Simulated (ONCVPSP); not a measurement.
# Configuration tests for S (ONCV)

sulfur, optimised norm-conserving Vanderbilt (ONCV), made with ONCVPSP 4.0.1 (LDA (Perdew-Zunger), non-relativistic). Core [He], reference 2s2 2p6 3s1.5 3p4.5. Waves: 2s+3s: rc 0.80 bohr, ncon 4, nbas 7, qcut 19.9 1/bohr, 2 projectors; 2p+3p: rc 0.65 bohr, ncon 5, nbas 9, qcut 26.1 1/bohr, 2 projectors. Local part: polynomial inside 0.55 bohr (lpopt 1, dvloc0 3 Ha). Core correction: Teter function fitted to the true core (icmod 2), fcfact 0.2.

Energies are relative to the spin-unpolarised reference configuration 2s2 2p6 3s1.5 3p4.5; without spin polarisation the order of configurations can differ from experiment.

```
valence configuration  charge  ΔE all-electron (eV)  error AE − PS (meV)
      2s2 2p6 3s2 3p4       0                -5.039                 +0.2
      2s2 2p6 3s2 3p3      +1                 6.837                 +0.8
      2s2 2p6 3s2 3p2      +2                29.223                 +2.7
      2s2 2p6 3s1 3p5       0                 5.071                 +0.2
```

Cost: the ONCVPSP run behind this took 2.7 s of wall time on one thread (processor not recorded).
